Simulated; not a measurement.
Someone meant to run CCSD/cc-pVDZ on O, charge -1, doublet (a gas-phase anion, which may not be bound at this level).

The input:
Input:
```yaml
crystal:
  periodic: [false, false, false]
  atoms:
    - {symbol: O, position: [0.00000000, 0.00000000, 0.00000000]}
basis:
  gaussian:
    orbitals: cc-pVDZ
total_charge: -1
magnetization: {spin_polarized: true, initial_magnetization: 1}
correlation: {method: ccsd}
```

What the program printed (banner, timings and long lists left out):

```
Error: invalid value for `crystal.atoms`: an atom of a molecule in open space has symbol and position_ang alone
```

### Question
Find the mistake and give the fix.

### Answer
position was typed without its unit. The program stops before any SCF cycle: `Error: invalid value for 'crystal.atoms': an atom of a molecule in open space has symbol and position_ang alone`. Mend: position_ang.
Input:
```diff
   atoms:
-    - {symbol: O, position: [0.00000000, 0.00000000, 0.00000000]}
+    - {symbol: O, position_ang: [0.00000000, 0.00000000, 0.00000000]}
 basis:
```
The mended run converges to -74.87284 Eh.
